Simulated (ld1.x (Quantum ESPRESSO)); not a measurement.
## Scattering properties, PAW potential for thulium

Tm (Z = 69), PAW, made with ld1.x (Quantum ESPRESSO) 7.5 (PBE, scalar-relativistic). Core [Kr] 4d10, reference 4f12.5 5s2 5p6 5d0.5 6s2 6p0. Waves: 5s (bound): rcut 1.60, rcutus 1.80 bohr; 6s (bound): rcut 1.60, rcutus 1.80 bohr; 5p (bound): rcut 1.95, rcutus 2.05 bohr; 6p (bound, empty): rcut 1.95, rcutus 2.05 bohr; 5d (bound): rcut 2.60, rcutus 2.90 bohr; 5d channel at 0.8 Ry: rcut 2.60, rcutus 2.90 bohr; 4f (bound): rcut 0.65, rcutus 0.70 bohr; 4f channel at 3.9 Ry: rcut 0.65, rcutus 0.70 bohr. Local part: all-electron potential smoothed inside 0.65 bohr (lloc = -1). Core correction: Bessel-smoothed model core, default radius (core density twice the valence density). Augmentation charge: BESSEL, radius 0.75 bohr.

The phase is arctan(r·u′/u) with u = r·R(r), unwrapped; energies in Ry, scanned from -6 to 5 Ry. A pole is an energy at which the radial function vanishes at the test radius. The pseudo phase is shifted by a multiple of π to meet the all-electron one at the reference energy, and phase errors are pseudo minus all-electron; the curves can meet again beyond the range given. Levels narrower than the energy grid can be missing from the lists of poles.

| channel | radius (bohr) | reference energy (Ry) | poles, all-electron | poles, pseudo | unbroken range about the reference energy with phases within 0.05 rad | phase error 1 Ry above the reference energy (rad) |
| --- | --- | --- | --- | --- | --- | --- |
| s | 3.15 | -0.31 | -4.07, 1.47 | -4.07, 1.48 | below 3.9 | +0.000 |
| p | 3.15 | -0.09 | -2.05, 2.67 | -2.05, 2.76 | below 4.5 | +0.005 |
| d | 3.15 | -0.10 | 0.45, 4.84 | -0.89, 0.45 | -0.8 to 1.9 | +0.000 |
| f | 3.15 | -0.46 | -0.45, 3.03 | -0.45, 3.03 | the whole range | +0.000 |

Note: ghost state, extra bound levels that the all-electron valence spectrum of the same l lacks: d at -12.2 eV (s, p not tested). A true bound ghost makes a file unfit for plane-wave use. Its overlap operator is not positive definite in a basis up to 400 Ry (lowest eigenvalue s -1.53, p -0.25), so the file is unfit for use: the generalised eigenproblem breaks down once the basis is large enough, and its test numbers describe a broken file.

Phases in the f channel:

| E (Ry) | all-electron | pseudo |
| --- | --- | --- |
| -6.00 | 1.448 | 1.448 |
| -5.48 | 1.442 | 1.442 |
| -4.96 | 1.437 | 1.437 |
| -4.44 | 1.430 | 1.430 |
| -3.92 | 1.422 | 1.422 |
| -3.40 | 1.413 | 1.413 |
| -2.88 | 1.402 | 1.402 |
| -2.36 | 1.388 | 1.388 |
| -1.84 | 1.370 | 1.370 |
| -1.32 | 1.346 | 1.346 |
| -0.80 | 1.305 | 1.305 |
| -0.28 | -1.842 | -1.842 |
| 0.24 | -1.949 | -1.949 |
| 0.76 | -2.157 | -2.157 |
| 1.28 | -2.951 | -2.951 |
| 1.80 | -4.211 | -4.211 |
| 2.32 | -4.548 | -4.548 |
| 2.84 | -4.679 | -4.679 |
| 3.36 | -4.764 | -4.764 |
| 3.88 | -4.848 | -4.848 |
| 4.40 | -4.980 | -4.980 |
| 4.92 | -5.400 | -5.399 |

Timing: the calculation behind this took 4.7 s of wall time on one thread (processor not recorded).
